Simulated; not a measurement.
`C[SiH2]C[SiH2]F` + `C[CH2][GeH3]` → `CC[SiH2]F` + `C[SiH2][CH2][GeH3]`  (redistribution)

Gas-phase electronic energies from the program, PBE0-D4/def2-TZVP geometries. CBS: MP2 limit from def2 TZ/QZ plus the TZ coupled-cluster correction, frozen cores. This one scheme is used for every species. Functionals use def2-TZVPP. B3LYP here is the variant with VWN-RPA as its local correlation; programs differ in this. For Ge outer-core shells are correlated without core-valence functions, which leaves a few kJ/mol of doubt a bond. Scalar relativity is left out up to krypton. Each species was taken in one conformer, which may not be the lowest.

```json
{"level": "PBE-D4", "ΔE (kJ/mol)": "4.0", "difference from CCSD(T)/CBS": "0.0"}
{"level": "r2SCAN-D4", "ΔE (kJ/mol)": "4.7", "difference from CCSD(T)/CBS": "0.7"}
{"level": "PBE0-D4", "ΔE (kJ/mol)": "3.7", "difference from CCSD(T)/CBS": "-0.3"}
{"level": "B3LYP-D4", "ΔE (kJ/mol)": "3.1", "difference from CCSD(T)/CBS": "-0.9"}
{"level": "ωB97X-V", "ΔE (kJ/mol)": "3.6", "difference from CCSD(T)/CBS": "-0.4"}
{"level": "ωB97M-V", "ΔE (kJ/mol)": "3.7", "difference from CCSD(T)/CBS": "-0.3"}
{"level": "B2PLYP", "ΔE (kJ/mol)": "4.7", "difference from CCSD(T)/CBS": "0.7"}
{"level": "PBE", "ΔE (kJ/mol)": "5.6", "difference from CCSD(T)/CBS": "1.6"}
{"level": "r2SCAN", "ΔE (kJ/mol)": "5.1", "difference from CCSD(T)/CBS": "1.1"}
{"level": "PBE0", "ΔE (kJ/mol)": "5.2", "difference from CCSD(T)/CBS": "1.2"}
{"level": "B3LYP", "ΔE (kJ/mol)": "5.6", "difference from CCSD(T)/CBS": "1.6"}
{"level": "HF/def2-TZVPP", "ΔE (kJ/mol)": "4.3", "difference from CCSD(T)/CBS": "0.3"}
{"level": "MP2/def2-TZVPP", "ΔE (kJ/mol)": "3.6", "difference from CCSD(T)/CBS": "-0.4"}
{"level": "SCS-MP2/def2-TZVPP", "ΔE (kJ/mol)": "3.6", "difference from CCSD(T)/CBS": "-0.4"}
{"level": "CCSD/def2-TZVPP", "ΔE (kJ/mol)": "3.6", "difference from CCSD(T)/CBS": "-0.4"}
{"level": "CCSD(T)/def2-TZVPP", "ΔE (kJ/mol)": "3.5", "difference from CCSD(T)/CBS": "-0.5"}
{"level": "HF/def2-QZVPP", "ΔE (kJ/mol)": "4.5", "difference from CCSD(T)/CBS": "0.5"}
{"level": "MP2/def2-QZVPP", "ΔE (kJ/mol)": "3.9", "difference from CCSD(T)/CBS": "-0.1"}
{"level": "SCS-MP2/def2-QZVPP", "ΔE (kJ/mol)": "3.9", "difference from CCSD(T)/CBS": "-0.1"}
{"level": "HF/CBS(def2)", "ΔE (kJ/mol)": "4.5", "difference from CCSD(T)/CBS": "0.5"}
{"level": "MP2/CBS(def2)", "ΔE (kJ/mol)": "4.1", "difference from CCSD(T)/CBS": "0.1"}
{"level": "CCSD/CBS(def2)", "ΔE (kJ/mol)": "4.1", "difference from CCSD(T)/CBS": "0.1"}
{"level": "CCSD(T)/CBS", "ΔE (kJ/mol)": "4.0", "difference from CCSD(T)/CBS": "0"}
```

Largest T1 diagnostic among the species: 0.011.

CCSD(T)/CBS has its own doubt, a few kJ/mol and more with outer-core shells, so smaller differences from it don't rank the levels.

Wall times of runs on species here (11 to 14 atoms): PBE-D4/def2-TZVPP single point (4 runs), 1.8 to 2.9 s each on 2 to 4 threads, plus one NVIDIA H100 GPU for one of the runs; wB97X-V/def2-TZVPP single point (4 runs), 3.6 to 7.5 s each on 2 to 4 threads, plus one NVIDIA H100 GPU for one of the runs; MP2/def2-QZVPP single point (2 runs), 7.5 to 27 s each on 2 to 4 threads, plus one NVIDIA H100 GPU for one of the runs; PBE0-D4/def2-TZVP vibrational analysis (3 runs), 96 s to 3.2 min each on 2 to 4 threads, plus one NVIDIA H100 GPU for one of the runs. They ran on various AMD EPYC, Arm Neoverse and Intel Xeon processors. The hosts and some GPUs were shared, so the times are rough. The program was a development build.
